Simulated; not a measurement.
All-electron atom: Cm77+ in [Ar] 3d1.

Method: Dirac Kohn-Sham, LB94 model potential, spin-unpolarised, spherical densities, finite nucleus; open shells fill j = l - 1/2 first; Fermi nuclear charge, rms radius 5.8153 fm; computed with a radial shooting solver on a logarithmic mesh with Libxc functionals.

Energy parts (eV):
| part | energy |
|---|---|
| kinetic | 862487.26 |
| electron-nucleus | -1571151.75 |
| Hartree | 61975.97 |
(The LB94 potential has no energy functional, so no total or exchange-correlation energy is given.)

Orbitals (lengths in bohr, moments of r in powers of bohr; <r^-3> diverges for s and p1/2):
| orbital | occ. | eigenvalue (eV) | <r^2> | <r^-3> | <1/r> | <r^4> |
|---|---|---|---|---|---|---|
| 1s1/2 | 2 | -135545.4 | 0.0002312 | - | 132.5 | 1.550e-07 |
| 2s1/2 | 2 | -31108.49 | 0.003330 | - | 34.10 | 0.00001983 |
| 2p1/2 | 2 | -30374.04 | 0.002264 | - | 34.10 | 0.00001110 |
| 2p3/2 | 4 | -25540.25 | 0.003379 | 42210 | 24.17 | 0.00002223 |
| 3s1/2 | 2 | -12141.32 | 0.01979 | - | 13.07 | 0.0005852 |
| 3p1/2 | 2 | -11854.82 | 0.01742 | - | 13.02 | 0.0004758 |
| 3p3/2 | 4 | -10578.85 | 0.02222 | 12250 | 10.29 | 0.0007537 |
| 3d3/2 | 1 | -10200.12 | 0.01600 | 2255 | 10.17 | 0.0004308 |
| 3d5/2 | 0 | -9930.291 | 0.01723 | 1692 | 9.647 | 0.0004907 |

The highest occupied level is 3d3/2 at -10200.1 eV. For comparison, the ionisation energy in NIST's Atomic Spectra Database is 10220 eV (theoretical). In exact Kohn-Sham theory the highest level is minus the ionisation energy, but local and semilocal functionals leave it too shallow, through self-interaction and a potential that decays too fast; potentials with the right tail come closer. Summed over all electrons, <r^2> = 0.2045 bohr^2, which gives a Langevin (diamagnetic) susceptibility term of -0.162 x 10^-6 cm^3/mol. The density falls to 0.001 e/bohr^3 at r = 0.45 bohr.

Beside tabulated values, note that spin-unpolarised runs miss the spin-polarisation part of the exchange energy of open shells.

Cost: the run behind this took 0.09 s of wall time on one thread (processor not recorded).
